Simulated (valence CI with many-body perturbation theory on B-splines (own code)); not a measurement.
## Ts45+: magnetic and hyperfine properties of the levels

Level of theory: configuration interaction combined with many-body perturbation theory (CI+MBPT): four valence electrons over a frozen Dirac-Fock core [Xe] 4f14, radial functions for each j: 7 s, 7 p, 8 d, 6 f, 4 g, 1 h, with the one-electron correlation potential Σ1 (screened to all orders), the two-electron term Σ2, the three-electron term Σ3, Breit, model QED; selected single and double excitations, second order for the rest, scaled by the run's own slope (own B-spline code, finite nucleus).

No measured spectrum was set against this ion. As an estimate, large intervals hold to a few tenths of a per cent, small ones and those within an open d or f shell to about a per cent. Excitations out of the core, of the other parity, are not computed and may begin above about 146 eV (a cautious bound); beyond it only levels of the ground parity were kept, without lifetimes. The start configuration was taken from a lighter ion of the sequence.

A/g_I is the dipole constant over the nuclear g factor μ/I (μ in nuclear magnetons, uniformly magnetised nucleus), B/Q the quadrupole constant per barn. Both hold the static response of the core; the bare values leave it out. Large factors of s and p1/2 electrons are usually good to 5 to 10 %; those of open d and f shells near neutrality can be off by tens of per cent, and small factors of p3/2, d and f electrons come from cancelling terms and can be off by a factor of two or in sign, in half-filled shells by more. B is blank for J = 1/2, where it vanishes, and for nearly pure S terms. Energies count from the lowest level. Levels with J = 0 are left out.

Levels are named by their leading jj configuration (3d3/2^4 stands for four electrons in 3d with j = 3/2), which in mixed levels can hold well under half, so a name can repeat and another be missing. Letters in brackets count levels of one name in rising energy.

```
                    Level  E (cm⁻¹)      g  A/g_I (MHz)  A/g_I bare  B/Q (MHz/b)  B/Q bare
      (5d3/2^3 5d5/2) J=1    397260  1.496       -13300       -7030         7780      6710
      (5d3/2^3 5d5/2) J=4    434530  1.053        25100       29000        -4770     -6590
      (5d3/2^3 5d5/2) J=2    443390  1.172        14800       19400        40800     37600
      (5d3/2^3 5d5/2) J=3    451460  1.092        21900       26200        31100     27900
(5d3/2^2 5d5/2^2) J=2 [a]    817980  1.355        -2450        2330        17000     15700
(5d3/2^2 5d5/2^2) J=4 [a]    831470  1.135        18200       22600       -18600    -18500
(5d3/2^2 5d5/2^2) J=3 [a]    834580  1.200        12100       16600         6100      5380
    (5d3/2^2 5d5/2^2) J=5    847380  1.086        21800       25700        25300     22400
    (5d3/2^2 5d5/2^2) J=6    858660  1.067        23800       27700        33000     29200
    (5d3/2^2 5d5/2^2) J=1    860160  1.025        28300       32500         6790      5920
(5d3/2^2 5d5/2^2) J=3 [b]    867050  1.041        26600       30700         4460      4010
(5d3/2^2 5d5/2^2) J=4 [b]    873130  1.036        26100       29700        -2810     -1780
(5d3/2^2 5d5/2^2) J=2 [b]    875740  1.066        23800       27600        19300     17700
(5d3/2^2 5d5/2^2) J=2 [c]    910740  0.959        33700       37300        -7220     -7090
(5d3/2^2 5d5/2^2) J=4 [c]    924460  1.171        14900       19500        50200     45800
(5d3/2^2 5d5/2^2) J=2 [d]    961300  1.077        23400       27700       -25600    -23000
  (5d3/2 5d5/2^3) J=4 [a]   1254400  1.188        12900       17300       -36800    -34300
  (5d3/2 5d5/2^3) J=3 [a]   1256100  1.244         7110       11300         6980      7230
  (5d3/2 5d5/2^3) J=1 [a]   1270100  1.084        19900       22500        10100      8430
      (5d3/2 5d5/2^3) J=5   1278300  1.137        17700       21900       -22700    -21200
      (5d3/2 5d5/2^3) J=6   1281500  1.090        21400       25200        46000     43100
  (5d3/2 5d5/2^3) J=2 [a]   1297700  1.052        25500       29600        22700     19700
  (5d3/2 5d5/2^3) J=3 [b]   1304000  1.086        21900       25800         8370      9060
  (5d3/2 5d5/2^3) J=1 [b]   1341800  1.377        -2130        4100       -22400    -19900
  (5d3/2 5d5/2^3) J=3 [c]   1344400  1.059        24300       28000        41500     37000
  (5d3/2 5d5/2^3) J=4 [b]   1346900  1.055        24600       28300        43600     40800
  (5d3/2 5d5/2^3) J=2 [b]   1353300  1.121        19000       23200       -56700    -51600
            (5d5/2^4) J=4   1707800  1.179        13300       17300       -34000    -30100
            (5d5/2^4) J=2   1731200  1.159        14200       17600        25200     22400
```

Cost: the run behind this took 67 s of wall time on one thread of Intel Xeon at 2.3 GHz. The host was shared, so the time is rough.
